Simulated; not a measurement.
One composition, many first guesses: [CH2Cl]−. Multiplicity 1 throughout.

Calculation: PBE-D3(BJ)/def2-TZVPD, restricted.

```json
[
 {"": "A", "start": "trigonal planar", "first stationary point": "minimum", "final structure": "same bonds, pyramidal, angles summing to 300°", "point group": "Cs", "ΔE (kcal/mol)": "0.0"},
 {"": "B", "start": "T-shaped, trans Cl/H", "first stationary point": "minimum", "final structure": "same bonds, pyramidal, angles summing to 300°", "point group": "Cs", "ΔE (kcal/mol)": "0.0"},
 {"": "C", "start": "T-shaped, trans H/H", "first stationary point": "first-order saddle (C2v; trigonal planar; against the end: C–Cl 1.80 against 1.94 Å; sorted bond angles differing by up to 26°)", "final structure": "same bonds, pyramidal, angles summing to 300°", "point group": "Cs", "ΔE (kcal/mol)": "0.0"},
 {"": "D", "start": "pyramidal, angles summing to 284°", "first stationary point": "minimum", "final structure": "same bonds, pyramidal, angles summing to 300°", "point group": "Cs", "ΔE (kcal/mol)": "0.0"}
]
```

A symmetric start tends to keep its symmetry and may stop on a saddle point; such points were followed down their imaginary modes. ΔE is the electronic energy of the final structure above the lowest one found. Bonds are judged by distance (1.2 times the sum of covalent radii, 1.32 for bridging hydrogen, 1.5 where pieces are held stiffly; atoms across a flat four-ring of two O, N, S or halogen bridges, and doubly bridged s-block atoms, are not joined). These are local relaxations, not a global search.
A, B: The run left the plane of its flat start without a push: numerical noise or an electronic solution of lower symmetry broke it.
